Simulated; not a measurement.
Program: an electronic-structure code. Geometries: PBE0-D4/def2-TZVP. ΔE: electronic, gas phase. CBS: MP2 limit from def2 TZ/QZ plus the TZ coupled-cluster correction, frozen cores. DFT in def2-TZVPP. B3LYP here is the variant with VWN-RPA as its local correlation; programs differ in this. For As, Se outer-core shells are correlated without core-valence functions, which leaves a few kJ/mol of doubt a bond. Scalar relativity is left out up to krypton. One conformer a species, not always the lowest.

`CO[AsH][SiH3]` + `S[SiH2][SeH]` → `CS[SiH2][SeH]` + `O[AsH][SiH3]`  (substitution at a C–O bond)

`CO[AsH][SiH3]`:

```xyz
11

C    -1.018    1.928    0.342
O    -0.684    0.620   -0.062
As    0.635   -0.160    0.900
Si    0.644   -2.104   -0.459
H    -1.920    2.217   -0.203
H    -0.222    2.644    0.099
H    -1.225    1.991    1.418
H     1.829    0.423    0.123
H    -0.554   -2.921   -0.139
H     0.650   -1.761   -1.903
H     1.867   -2.877   -0.114
```

`S[SiH2][SeH]`:

Cartesian coordinates in Å:
```
S -1.140 -1.320 -1.166
Si -0.013 0.323 -0.420
Se -0.246 0.410 1.846
H -0.479 -2.237 -0.439
H 1.435 0.226 -0.730
H -0.598 1.499 -1.107
H 1.041 1.099 2.016
```

`CS[SiH2][SeH]`:

```xyz
10

C     1.699   -0.338    0.116
S     0.380   -1.574    0.276
Si   -1.302   -0.390   -0.228
Se   -1.548    1.392    1.188
H     2.613   -0.806    0.479
H     1.836   -0.046   -0.925
H     1.476    0.538    0.726
H    -1.206    0.183   -1.595
H    -2.455   -1.314   -0.118
H    -1.493    2.355    0.082
```

`O[AsH][SiH3]`:

Z-matrix (Å, degrees):
```
Si
As 1 2.373
H 1 1.485 2 111.5
H 1 1.485 2 108.8 3 -121.1
H 1 1.488 2 107.7 3 120.7
O 2 1.814 1 94.8 3 44.2
H 2 1.531 1 91.6 3 -52.6
H 6 0.961 2 107.7 1 145.3
```

```tsv
level	ΔE (kcal/mol)	difference from CCSD(T)/CBS
PBE-D4	-10.5	-0.2
r2SCAN-D4	-10.0	0.3
PBE0-D4	-10.5	-0.2
B3LYP-D4	-9.2	1.1
ωB97X-V	-9.2	1.1
ωB97M-V	-9.8	0.5
B2PLYP	-9.1	1.2
PBE	-10.1	0.2
r2SCAN	-9.9	0.4
PBE0	-10.1	0.2
B3LYP	-8.5	1.8
HF/def2-TZVPP	-6.9	3.4
MP2/def2-TZVPP	-10.5	-0.2
SCS-MP2/def2-TZVPP	-9.3	1.0
CCSD/def2-TZVPP	-8.7	1.6
CCSD(T)/def2-TZVPP	-9.1	1.2
HF/def2-QZVPP	-6.9	3.4
MP2/def2-QZVPP	-11.2	-0.9
SCS-MP2/def2-QZVPP	-10.1	0.2
HF/CBS(def2)	-6.9	3.4
MP2/CBS(def2)	-11.7	-1.4
CCSD/CBS(def2)	-9.9	0.4
CCSD(T)/CBS	-10.3	0
```

Largest T1 diagnostic among the species: 0.012.

In def2-TZVPP, CCSD(T) changes the Hartree–Fock value by −2.2 kcal/mol (the triples alone add −0.4 kcal/mol) and MP2 changes it by −3.6 kcal/mol.

CCSD(T)/CBS has its own doubt, a few kJ/mol and more with outer-core shells, so smaller differences from it don't rank the levels.

Wall times of runs on species here (7 to 11 atoms): PBE-D4/def2-TZVPP single point (4 runs), 2.8 to 5.5 s each on 2 to 4 threads; B3LYP-D4/def2-TZVPP single point (4 runs), 5 to 11 s each on 2 to 4 threads; wB97X-V/def2-TZVPP single point (4 runs), 9.5 to 22 s each on 2 to 4 threads; wB97M-V/def2-TZVPP single point (4 runs), 13 to 27 s each on 2 to 4 threads; PBE0-D4/def2-TZVP relaxation (4 runs), 26 s to 2.6 min each on 2 to 4 threads; PBE0-D4/def2-TZVP vibrational analysis (3 runs), 1.9 to 13 min each on 2 threads. The processor was Arm Neoverse V1 (where recorded). Some hosts were shared with other jobs. The program was a development build.
